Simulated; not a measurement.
Reactions of `CSCN`.

Isolated molecules relaxed with PBE0-D4/def2-TZVP; ΔE leaves out vibrations. CBS: MP2 limit from def2 TZ/QZ plus the TZ coupled-cluster correction, frozen cores. This one scheme is used for every species. Functionals use def2-TZVPP. B3LYP here is the variant with VWN-RPA as its local correlation; programs differ in this. For Mg outer-core shells are correlated without core-valence functions, which leaves a few kJ/mol of doubt a bond. One conformer a species, not always the lowest.

| reaction | MP2/CBS(def2) (kJ/mol) | B3LYP-D4 (kJ/mol) |
| --- | --- | --- |
| `CSCN` + `[OH][Mg][O][SiH3]` → `C[O][Mg][O][SiH3]` + `NCS` | 76 | 64 |
| `CSCN` + `C#CN` → `C#CNCN` + CH₃SH | 20 | 16 |
| `CSCN` + `N=C=C=O` → `CN=C=C=O` + `NCS` | 22 | 18 |
| `CSCN` + `O=CO` → `NCOC=O` + CH₃SH | 25 | 16 |
| `CSCN` + H₂S → `CSCS` + NH₃ | -27 | -16 |

Q: Give the CCSD(T)/CBS values in the same order. (Estimate.)

A: The calculation gave: 67, 17, 22, 19, -20 kJ/mol.

Largest T1 diagnostic: 0.019, for `N=C=C=O`.

Wall times of runs on species here: PBE0-D4/def2-TZVP vibrational analysis (13 runs), 2.9 s to 3.7 min each. They ran on 2 to 4 threads of various AMD EPYC, Arm Neoverse and Intel Xeon processors (where recorded). Some shared hosts; development build.
